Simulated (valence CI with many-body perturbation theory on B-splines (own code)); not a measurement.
**Th⁸⁴⁺: calculated level list**

Computed by valence CI with perturbative core correlation (CI+MBPT): four valence electrons over a frozen Dirac-Fock core [He], a basis of 11 s, 11 p, 10 d, 8 f, 5 g, 2 h functions for each j, with the one-electron correlation potential Σ1, the two-electron term Σ2, the three-electron term Σ3, Breit, model QED; selected CI, second order for the rest, scaled by the run's own slope (own B-spline code, finite nucleus).

The last digits are not significant, and no measured levels were compared; by estimate large intervals hold to a few tenths of a per cent, small ones and those within an open d or f shell to about a per cent. Among the levels kept, up to 1000 cm⁻¹ of a level comes from second order outside the variational space, and about a tenth of that is noise between levels of different J, which matters for small intervals.

Levels 46 to 90 of 160, with energies above the lowest level, (2s^2 2p1/2^2) J=0. "Leading %" is the weight of the configuration and term that name the level; weights of strongly mixed levels are sums over their largest components and can fall short. In the jj column 3d3/2^4 stands for four electrons in 3d with j = 3/2. Lifetimes count E1, E2, E3, M1 and M2 decay at the calculated energies, and are blank where another channel may lead or the interval is too uncertain; long ones can be off by a factor of two.

| No. | Configuration | Term | J | E (Ry) | Leading % | Leading jj | g | Lifetime |
| --- | --- | --- | --- | --- | --- | --- | --- | --- |
| 46 | 2s2p²3s | ³P | 1 | 1524.4 | 63 | 2s 2p1/2 2p3/2 3s (99 %) | 1.519 | 1.15 fs |
| 47 | 2s2p²3s | ³D | 3 | 1524.6 | 65 | 2s 2p1/2 2p3/2 3s (100 %) | 1.391 | 2.17 fs |
| 48 | 2s2p²3s | ³P | 2 | 1527.3 | 37 | 2s 2p1/2 2p3/2 3s (100 %) | 1.179 | 1.19 fs |
| 49 | 2s2p²3p | ⁵P° | 1 | 1531.0 | 39 | 2s 2p1/2 2p3/2 3p1/2 (100 %) | 1.832 | 2.16 fs |
| 50 | 2s2p²3p | ⁵D° | 2 | 1531.8 | 45 | 2s 2p1/2 2p3/2 3p1/2 (100 %) | 1.299 | 1.18 fs |
| 51 | 2s2p²3s | ³D | 1 | 1532.9 | 48 | 2s 2p1/2 2p3/2 3s (100 %) | 0.797 | 1.03 fs |
| 52 | 2s2p²3s | ³P | 0 | 1532.9 | 100 | 2s 2p1/2 2p3/2 3s (100 %) |  | 1.00 fs |
| 53 | 2s2p²3s | ³P | 1 | 1533.8 | 75 | 2s 2p1/2 2p3/2 3s (100 %) | 1.510 | 2.21 fs |
| 54 | 2s2p²3s | ¹D | 2 | 1533.9 | 40 | 2s 2p1/2 2p3/2 3s (100 %) | 1.176 | 1.94 fs |
| 55 | 2s2p²3p | ³D° | 3 | 1534.1 | 32 | 2s 2p1/2 2p3/2 3p1/2 (100 %) | 1.170 | 824 as |
| 56 | 2s2p²3p | ³P° | 2 | 1538.5 | 44 | 2s 2p1/2 2p3/2 3p1/2 (100 %) | 1.423 | 1.16 fs |
| 57 | 2s2p²3p | ³P° | 0 | 1541.5 | 50 | 2s 2p1/2 2p3/2 3p1/2 (100 %) |  | 765 as |
| 58 | 2s2p²3p | ³D° | 1 | 1541.5 | 58 | 2s 2p1/2 2p3/2 3p1/2 (100 %) | 0.878 | 834 as |
| 59 | 2s2p²3p | ³F° | 2 | 1541.6 | 44 | 2s 2p1/2 2p3/2 3p1/2 (100 %) | 0.893 | 1.28 fs |
| 60 | 2s2p²3p | ¹P° | 1 | 1546.8 | 29 | 2s 2p1/2 2p3/2 3p1/2 (99 %) | 1.113 | 1.10 fs |
| 61 | 2p³3s | ³P° | 2 | 1563.3 | 49 | 2p1/2^2 2p3/2 3s (99 %) | 1.457 | 2.51 fs |
| 62 | 2p³3s | ¹P° | 1 | 1564.2 | 32 | 2p1/2^2 2p3/2 3s (98 %) | 1.113 | 1.20 fs |
| 63 | 2p³3p | ³P | 1 | 1572.1 | 33 | 2p1/2^2 2p3/2 3p1/2 (99 %) | 1.444 | 499 as |
| 64 | 2p³3p | ³D | 2 | 1572.1 | 26 | 2p1/2^2 2p3/2 3p1/2 (99 %) | 1.125 | 501 as |
| 65 | 2s²2p3p | ³D | 3 | 1588.2 | 99 | 2s^2 2p3/2 3p3/2 (99 %) | 1.294 | 31.5 fs |
| 66 | 2s²2p3p | ¹P | 1 | 1588.3 | 55 | 2s^2 2p3/2 3p3/2 (99 %) | 1.300 | 29.9 fs |
| 67 | 2s²2p3p | ³P | 2 | 1591.2 | 65 | 2s^2 2p3/2 3p3/2 (99 %) | 1.291 | 30.2 fs |
| 68 | 2s²2p3p | ¹S | 0 | 1593.9 | 66 | 2s^2 2p3/2 3p3/2 (99 %) |  | 24.3 fs |
| 69 | 2s²2p3d | ³D° | 2 | 1596.7 | 51 | 2s^2 2p3/2 3d3/2 (99 %) | 1.017 | 252 as |
| 70 | 2s²2p3d | ³F° | 3 | 1597.4 | 53 | 2s^2 2p3/2 3d3/2 (98 %) | 1.037 | 274 as |
| 71 | 2s²2p3d | ³P° | 1 | 1597.8 | 54 | 2s^2 2p3/2 3d3/2 (99 %) | 1.040 | 218 as |
| 72 | 2s²2p3d | ³P° | 0 | 1598.5 | 99 | 2s^2 2p3/2 3d3/2 (99 %) |  | 277 as |
| 73 | 2s2p²3p | ⁵D° | 3 | 1609.2 | 50 | 2s 2p1/2 2p3/2 3p3/2 (100 %) | 1.466 | 12.6 fs |
| 74 | 2s2p²3p | ³P° | 1 | 1610.2 | 28 | 2s 2p1/2 2p3/2 3p3/2 (100 %) | 1.548 | 1.48 fs |
| 75 | 2s2p²3p | ³D° | 2 | 1611.6 | 46 | 2s 2p1/2 2p3/2 3p3/2 (99 %) | 1.375 | 1.58 fs |
| 76 | 2s2p²3p | ³F° | 4 | 1611.9 | 58 | 2s 2p1/2 2p3/2 3p3/2 (90 %) | 1.281 | 57.3 fs |
| 77 | 2s2p²3p | ³P° | 0 | 1613.2 | 78 | 2s 2p1/2 2p3/2 3p3/2 (100 %) |  | 966 as |
| 78 | 2s2p²3p | ³P° | 2 | 1613.7 | 49 | 2s 2p1/2 2p3/2 3p3/2 (98 %) | 1.375 | 1.58 fs |
| 79 | 2s2p²3p | ³D° | 3 | 1614.8 | 55 | 2s 2p1/2 2p3/2 3p3/2 (95 %) | 1.254 | 1.21 fs |
| 80 | 2s²2p3d | ³F° | 4 | 1615.0 | 89 | 2s^2 2p3/2 3d5/2 (89 %) | 1.223 | 229 fs |
| 81 | 2s2p²3p | ¹P° | 1 | 1615.2 | 42 | 2s 2p1/2 2p3/2 3p3/2 (99 %) | 1.076 | 890 as |
| 82 | 2s²2p3d | ¹D° | 2 | 1615.8 | 42 | 2s^2 2p3/2 3d5/2 (95 %) | 1.194 | 399 as |
| 83 | 2s2p²3d | ⁵F | 2 | 1617.0 | 43 | 2s 2p1/2 2p3/2 3d3/2 (100 %) | 1.128 | 806 as |
| 84 | 2s²2p3d | ³D° | 3 | 1617.3 | 62 | 2s^2 2p3/2 3d5/2 (91 %) | 1.190 | 188 as |
| 85 | 2s2p²3d | ⁵D | 1 | 1617.4 | 46 | 2s 2p1/2 2p3/2 3d3/2 (100 %) | 1.131 | 981 as |
| 86 | 2s2p²3d | ⁵D | 0 | 1617.8 | 81 | 2s 2p1/2 2p3/2 3d3/2 (100 %) |  | 3.27 fs |
| 87 | 2s2p²3d | ⁵F | 3 | 1617.8 | 45 | 2s 2p1/2 2p3/2 3d3/2 (100 %) | 1.124 | 889 as |
| 88 | 2s²2p3d | ¹P° | 1 | 1618.5 | 58 | 2s^2 2p3/2 3d5/2 (95 %) | 1.098 | 269 as |
| 89 | 2s2p²3d | ³G | 4 | 1620.4 | 34 | 2s 2p1/2 2p3/2 3d3/2 (99 %) | 1.099 | 6.70 fs |
| 90 | 2s2p²3p | ³D° | 2 | 1620.5 | 37 | 2s 2p1/2 2p3/2 3p3/2 (100 %) | 1.336 | 1.41 fs |

The run behind this took 1.7 min of wall time on one thread of Arm Neoverse V1. The host was shared, so the time is rough.
